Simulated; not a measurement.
Correlation energies from several functionals, in hartree. Species: No [Rn] 5f14 7s2; Ra [Rn] 7s2; Lr3+ [Rn] 5f14; Yb [Xe] 4f14 6s2. Method: non-relativistic Kohn-Sham, exchange-only LDA, spin-polarised, spherical densities, point nucleus; computed with a radial shooting solver on a logarithmic mesh with Libxc functionals. Every spin shell is full or empty, so the densities are truly spherical. Functionals are evaluated on that one density, not self-consistently.

functional,No,Ra,Lr3+,Yb
PW92,-10.970,-9.1798,-10.977,-7.1067
VWN5,-11.012,-9.2158,-11.020,-7.1363
PZ,-10.984,-9.1910,-10.992,-7.1103
Wigner,-5.5265,-4.7322,-5.4639,-3.7642
PBE,-6.6105,-5.4232,-6.6167,-4.1235
PBEsol,-7.3586,-6.0682,-7.3594,-4.6322
LYP,-5.6494,-4.7547,-5.6292,-3.7346
P86,-7.4012,-6.1050,-7.3972,-4.6498
PW91,-7.0680,-5.8158,-7.0771,-4.4314
AM05,-10.390,-8.6592,-10.405,-6.6734
OP (B88),-5.5637,-4.6590,-5.5628,-3.6456
TPSS,-6.6078,-5.4216,-6.6131,-4.1241
revTPSS,-6.6570,-5.4697,-6.6570,-4.1643
B95,-8.2676,-6.7552,-8.2970,-5.1126
Tao-Mo,-6.4918,-5.3044,-6.5007,-4.0248

Run times: 4 timed runs behind this needed 0.28 to 0.32 s of wall time each, on one thread (processor not recorded).
